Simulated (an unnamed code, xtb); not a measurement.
Final energies of [disulfane]+, multiplicity 2 in kcal/mol relative to the start "reference geometry (rough parent molecule geometry)", each level at its own relaxed geometry (xtb for GFN2-xTB, else the unnamed code in def2-TZVP; correlated levels with the program's default frozen cores; the unnamed code runs unrestricted). These are local relaxations, not a global search.

GFN2-xTB has no spin polarisation.

CCSD(T) started from a stationary point reached with frozen-core MP2/def2-TZVP, and so inherits that basin.

The structure taken as zero, at frozen-core CCSD(T)/def2-TZVP:

```xyz
4

S     -0.8012     0.0386     0.6011
S      0.8013    -0.0386    -0.6011
H     -1.6852     0.0030    -0.4250
H      1.6852    -0.0030     0.4250
```
Charge +1, spin multiplicity 2.

```tsv
start	ends at CCSD(T) as	GFN2-xTB	CAM-B3LYP	MP2	CCSD(T)
torsions set: H3-S1-S2-H4 = 0 deg	same bonds (C2v); against the zero: another conformation, H–S–S–H torsions 0° against 180°	4.2	3.1	3.5	3.1
reference geometry (rough parent molecule geometry)	same bonds (C2h)	0.0	0.0	0.0	0.0
```
